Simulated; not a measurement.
Values are calculated unless marked as measured or tabulated.
Species: Cm V. Configuration: [Rn] 5f6. Code: a radial shooting solver on a logarithmic mesh with Libxc functionals. Model: scalar-relativistic Kohn-Sham, r2SCAN, spin-unpolarised, spherical densities, finite nucleus; meta-GGA in the generalised Kohn-Sham scheme; Fermi nuclear charge, rms radius 5.8153 fm.

Radial electron density D(r) = 4 pi r^2 rho(r):

r (bohr),D(r) (e/bohr)
0.001681,50.99
0.002241,68.95
0.00299,89.84
0.004019,112.1
0.005361,130.3
0.007208,140.2
0.009613,137.9
0.01292,127.4
0.01724,123.4
0.02299,140.9
0.03091,175.8
0.04123,190.9
0.05543,166.9
0.07393,152.1
0.09861,179.1
0.1326,171.7
0.1768,121.0
0.2377,128.8
0.3171,124.7
0.4229,67.16
0.5686,45.83
0.7583,38.07
1.02,21.84
1.36,13.23
1.828,6.216
2.438,1.492
3.252,0.1422
4.373,0.003886

D(r) has 4 maxima, at r = 0.00787, 0.0396, 0.112, 0.272 bohr, and minima at 0.0162, 0.0705, 0.196 bohr, inside which lie 1.83, 10.82, 30.22 electrons.

Timing: the calculation behind this needed 0.17 s of wall time on one thread (processor not recorded).
